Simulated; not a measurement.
Ag(tmeda)(cat) (C12H20AgN2O2). Charge 0, multiplicity 2. Geometry PBE-D4/def2-SVP, basis def2-TZVP.

| atom | x (Å) | y (Å) | z (Å) |
| --- | --- | --- | --- |
| Ag1 | 0.334 | -0.660 | 0.256 |
| C2 | 2.097 | -2.183 | -1.807 |
| C3 | -0.003 | -3.299 | -1.414 |
| C4 | 0.046 | -1.295 | -2.774 |
| C5 | 0.360 | 0.204 | -2.829 |
| C6 | -1.583 | 1.125 | -1.669 |
| C7 | 0.568 | 2.185 | -1.421 |
| C8 | -1.019 | 0.751 | 2.607 |
| C9 | -1.870 | 1.462 | 3.523 |
| C10 | -1.415 | 1.851 | 4.773 |
| C11 | -0.079 | 1.562 | 5.188 |
| C12 | 0.795 | 0.885 | 4.349 |
| C13 | 0.385 | 0.458 | 3.042 |
| N14 | 0.650 | -1.997 | -1.624 |
| N15 | -0.134 | 0.928 | -1.662 |
| O16 | -1.420 | 0.371 | 1.456 |
| O17 | 1.192 | -0.145 | 2.248 |
| H18 | 2.318 | -2.811 | -2.707 |
| H19 | 2.525 | -2.677 | -0.915 |
| H20 | 2.602 | -1.207 | -1.925 |
| H21 | 0.117 | -3.970 | -2.301 |
| H22 | -1.083 | -3.151 | -1.222 |
| H23 | 0.440 | -3.800 | -0.533 |
| H24 | -1.051 | -1.439 | -2.711 |
| H25 | 0.373 | -1.769 | -3.733 |
| H26 | -0.057 | 0.609 | -3.788 |
| H27 | 1.458 | 0.354 | -2.887 |
| H28 | -1.904 | 1.847 | -2.463 |
| H29 | -1.910 | 1.486 | -0.675 |
| H30 | -2.105 | 0.164 | -1.843 |
| H31 | 0.393 | 2.940 | -2.229 |
| H32 | 0.224 | 2.617 | -0.460 |
| H33 | 1.658 | 2.003 | -1.340 |
| H34 | -2.899 | 1.673 | 3.190 |
| H35 | -2.089 | 2.388 | 5.460 |
| H36 | 0.257 | 1.881 | 6.187 |
| H37 | 1.829 | 0.657 | 4.652 |

```json
{"run": "A", "HOMO (eV)": "-6.74", "LUMO (eV)": "-0.32"}
{"run": "B", "HOMO (eV)": "-4.75", "LUMO (eV)": "-2.34"}
{"run": "C", "HOMO (eV)": "-3.75", "LUMO (eV)": "-3.22"}
{"run": "D", "HOMO (eV)": "-3.96", "LUMO (eV)": "-3.09"}
```

In the def2 sets Ag takes a core potential; there is no spin–orbit coupling. Single mean-field runs in def2-TZVP are fitted with def2-universal-jkfit.

HOMO and LUMO are taken over both spins.

Problem. The runs used PBE, PBE0, r2SCAN, ωB97X-V. Estimate which is which.

Solution. A ωB97X-V (range-separated); B PBE0 (25 % exact exchange); C PBE (0 % exact exchange); D r2SCAN (0 % exact exchange). Exact exchange lowers occupied and raises empty levels; among semilocal functionals meta-GGAs tend to open the gap a little, and such runs are hard to tell apart. The gap grows from 0.53 eV (PBE) to 6.42 eV (ωB97X-V).

Run times: 4 timed runs behind this (inputs of 37 atoms) took 23 to 37 s of wall time each, on one NVIDIA H100 GPU, with 2 threads of AMD EPYC 7R13. Among them: PBE-D4/def2-TZVP single point, 23 s; wB97X-V/def2-TZVP single point, 37 s. Launch command: `dft run in.yaml --threads 2 --pin off --events-out ev --progress --plain --max-ram 32768MiB --backend cuda --devices 0, --max-vram 18GiB`. Each time covers all that its run computed. The hosts and some GPUs were shared with other jobs. The program was a development build.
